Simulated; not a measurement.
Consider the homolysis of the C–Si bond: `O[SiH2]C[SiH2]Cl` → `[CH2][SiH2]Cl`• + `O[SiH2]`•.

Calculated with an electronic-structure code (gas phase, PBE0-D4/def2-TZVP geometries, no zero-point term in ΔE). CCSD(T)/CBS adds triple-zeta CCSD(T) − MP2 to the extrapolated MP2 energy (def2 sets, frozen cores). This one scheme is used for every species. Functionals use def2-TZVPP. Open shells (•) are unrestricted, without spin–orbit coupling. One conformer a species, not always the lowest.

`O[SiH2]C[SiH2]Cl`:

Z-matrix (Å, degrees):
```
Si
C 1 1.869
O 1 1.650 2 111.7
H 1 1.482 2 109.5 3 116.2
H 1 1.490 2 109.5 3 -123.0
Si 2 1.858 1 113.5 3 -41.7
H 2 1.095 1 110.4 3 80.7
H 2 1.096 1 108.1 3 -162.5
H 3 0.958 1 118.5 2 -75.0
Cl 6 2.065 2 110.1 1 -169.9
H 6 1.481 2 111.2 1 71.9
H 6 1.482 2 111.3 1 -51.4
```

`[CH2][SiH2]Cl`•:

Z-matrix (Å, degrees):
```
Si
Cl 1 2.067
C 1 1.832 2 110.1
H 1 1.481 2 106.9 3 -120.6
H 1 1.482 2 106.8 3 120.7
H 3 1.085 1 122.3 2 85.8
H 3 1.085 1 122.4 2 -90.0
```

`O[SiH2]`•:

Cartesian coordinates in Å:
```
O -0.928 -0.083 -0.630
Si 0.617 0.038 -0.056
H -1.458 0.715 -0.636
H 0.645 0.689 1.292
H 1.123 -1.358 0.030
```

| species | PBE-D4 energy (Eh) |
| --- | --- |
| `O[SiH2]C[SiH2]Cl` | -1156.29459 |
| `[CH2][SiH2]Cl`• | -789.83563 |
| `O[SiH2]`• | -366.31417 |

(1) Work out ΔE.

Largest T1 diagnostic among the species: 0.015.

Results:

(1) ΔE = (-789.83563) + (-366.31417) − (-1156.29459) = 0.14479 Eh = +3.94 eV. CCSD(T)/CBS gives +4.15 eV.

The D4 term adds +0.18 eV with B3LYP and +0.10 eV with PBE0; it sums over pairs of atoms, weighted by their polarisabilities, and B3LYP, whose exchange is more repulsive, gets the larger term. From PBE to PBE0 (25 % exact exchange), in def2-TZVPP and without D4, ΔE moves by +0.05 eV. In def2-TZVPP, CCSD(T) changes the Hartree–Fock value by +1.16 eV (the triples alone add +0.10 eV) and MP2 changes it by +1.33 eV; breaking electron pairs costs correlation energy, which Hartree–Fock lacks.

B3LYP here is the variant with VWN-RPA as its local correlation; programs differ in this.

Wall times of runs on species here (5 to 12 atoms): PBE-D4/def2-TZVPP single point (3 runs), 1.6 to 3.4 s each on 2 to 4 threads; PBE0-D4/def2-TZVPP single point (3 runs), 1.8 to 5.5 s each on 2 to 4 threads; PBE0-D4/def2-TZVP relaxation (3 runs), 12 to 67 s each on 2 to 4 threads; CCSD(T)/def2-TZVPP single point (3 runs), 15 s to 4.1 min each on 2 to 4 threads; PBE0-D4/def2-TZVP vibrational analysis (2 runs), 35 to 49 s each on 2 threads. The processor was Arm Neoverse V2 (where recorded). Some hosts were shared, so the times are rough. The program was a development build.
